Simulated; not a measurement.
Results of a calculation; reference values are marked as such.
Cf, configuration [Rn] 5f10 7s1 6d1 (not the ground configuration). Level of theory: non-relativistic Kohn-Sham, r2SCAN, spin-polarised, spherical densities, point nucleus; open shells are filled with parallel spins first (spin-orbit coupling, left out, can overturn this in heavy ions); meta-GGA in the generalised Kohn-Sham scheme; relativity is left out, which matters for an element this heavy (a radial shooting solver on a logarithmic mesh with Libxc functionals).

Unscreened Slater integrals over Kohn-Sham orbitals (cm^-1). They are taken over the spin-up orbitals.

integral    value
F0(6d,6d)   58284
F2(6d,6d)   27885
F4(6d,6d)   17670
F0(6d,7s)   46042
G2(6d,7s)   15603
F0(6d,5f)   78767
F2(6d,5f)   19123
F4(6d,5f)  9102.0
G1(6d,5f)  8706.9
G3(6d,5f)  6647.5
G5(6d,5f)  5033.4
F0(6d,6p)   74034
F2(6d,6p)   31208
G1(6d,6p)   33838
G3(6d,6p)   20656
F0(7s,7s)   40953
F0(7s,5f)   52809
G3(7s,5f)  1464.7
F0(7s,6p)   51326
G1(7s,6p)  2777.0
F0(5f,5f)  185620
F2(5f,5f)   92196
F4(5f,5f)   60268
F6(5f,5f)   44290
F0(5f,6p)  130910
F2(5f,6p)   52004
G2(5f,6p)   28790
G4(5f,6p)   21841
F0(6p,6p)  111460
F2(6p,6p)   60698

Derived for the open shells (J is the average intra-shell exchange parameter used in DFT+U). 5f: F4/F2 = 0.654, F6/F2 = 0.480, J = (286 F2 + 195 F4 + 250 F6)/6435 = 7645 cm^-1. 6d: Racah B = F2/49 - 5 F4/441 = 368.7 cm^-1, C = 35 F4/441 = 1402 cm^-1, C/B = 3.80, F4/F2 = 0.634, J = (F2 + F4)/14 = 3254 cm^-1.

Timing: the run behind this took 0.3 s on one thread (processor not recorded).
